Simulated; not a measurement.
Reactions of C2H6AlFSi (`F[C]([AlH2])=C[SiH3]`).

Computed with an electronic-structure code on PBE0-D4/def2-TZVP structures; ΔE is electronic, products minus reactants. CCSD(T)/CBS is the MP2 limit (def2-TZVPP, def2-QZVPP) plus CCSD(T) − MP2 in def2-TZVPP, frozen cores. This one scheme is used for every species. Double bonds are as drawn, so ΔE can hold a change between cis and trans. Each species was taken in one conformer, which may not be the lowest. Close contacts that the SMILES don't draw, and that count in the energies: H···Al 2.01 Å in `B[CH](B)[AlH2]`; Al···F 2.08 Å in `C=C(F)[SiH2][O][AlH2]`; O···Al 2.06 Å in `C[CH]([AlH2])OC=O`.

(1) Order these by ΔE at CCSD(T)/CBS, lowest first. (An estimate is asked.)
A. `F/[C]([AlH2])=C\[SiH3]` + `BCB` → `B[CH](B)[AlH2]` + `F/C=C/[SiH3]`
B. `F/[C]([AlH2])=C\[SiH3]` + `NCF` → `FC[NH][AlH2]` + `F/C=C/[SiH3]`
C. `F/[C]([AlH2])=C\[SiH3]` + `C=C(F)[SiH2]O` → `C=C(F)[SiH2][O][AlH2]` + `F/C=C/[SiH3]`
D. `F/[C]([AlH2])=C\[SiH3]` + HCl → `F/C(Cl)=C\[SiH3]` + `[AlH3]`
E. `F/[C]([AlH2])=C\[SiH3]` + `N[SiH3]` → `[AlH2][NH][SiH3]` + `F/C=C/[SiH3]`
F. `F/[C]([AlH2])=C\[SiH3]` + `CCOC=O` → `C[CH]([AlH2])OC=O` + `F/C=C/[SiH3]`

Largest T1 diagnostic: 0.015, for `C[CH]([AlH2])OC=O`.

Results:

(1) C (-1.89 eV), E (-1.10 eV), B (-0.93 eV), A (-0.78 eV), F (+0.27 eV), D (+0.75 eV).

Wall-clock times of runs on species here (2 to 13 atoms): PBE0-D4/def2-TZVPP single point (15 runs), 0.2 to 4.7 s each; CCSD(T)/def2-TZVPP single point (15 runs), 0.25 s to 7.7 min each. They ran on 2 to 4 threads of various Arm Neoverse and Intel Xeon processors (where recorded). Some hosts were shared with other jobs. The program was a development build.
